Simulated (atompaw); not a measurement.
# Pseudopotential generation for C (Z = 6): PAW (atompaw), LDA (PW92), scalar-relativistic.

atompaw 4.2.0.5 input, output lines left out:

```
C 6
LDA-PW scalarrelativistic loggrid 1500 logderivrange -3 5 201
2 2 0 0 0 0
2 0 1
2 1 3
0 0 0
c
v
v
2
3.00 2.20 2.60 1.85
y
-0.5
n
y
-0.1
n
y
0.2
y
2.65
n
custom rrkj vanderbiltortho besselshape
bessel
3.00
3.00
3.00
3.00
3.00
3.00
```

All-electron outer shells of the reference configuration (LDA (PW92), scalar-relativistic, ld1.x):

| shell | level (eV) | outermost node (bohr) | outermost maximum (bohr) |
| --- | --- | --- | --- |
| 1s | -271.64 | – | 0.18 |
| 2s | -14.08 | 0.38 | 1.22 |
| 2p | -5.82 | – | 1.19 |

(1) Estimate the cutoffs (Ry, on a coarse ladder) from which the occupation-weighted sum of valence levels, in a spherical-Bessel basis at the reference potential, stays within 10 and 1 mRy of its value at 400 Ry.

(2) What does a ghost test show?

(3) Is the overlap operator S = 1 + Σ q|β⟩⟨β| positive definite (Bessel basis up to 400 Ry)?

(4) Which valence shell sets the plane-wave cutoff?

Answers

(1) 6 Ry and 10 Ry.

(2) No extra level below or beside the all-electron valence levels (s, p, d, f tested).

(3) Yes: its lowest eigenvalue is 0.11 (s channel).

(4) 2p: its level needs 8 Ry to come within 1 mRy, against 6 Ry for 2s.

Time and hardware: the atompaw run behind this took 2.4 s of wall time on one thread (processor not recorded).
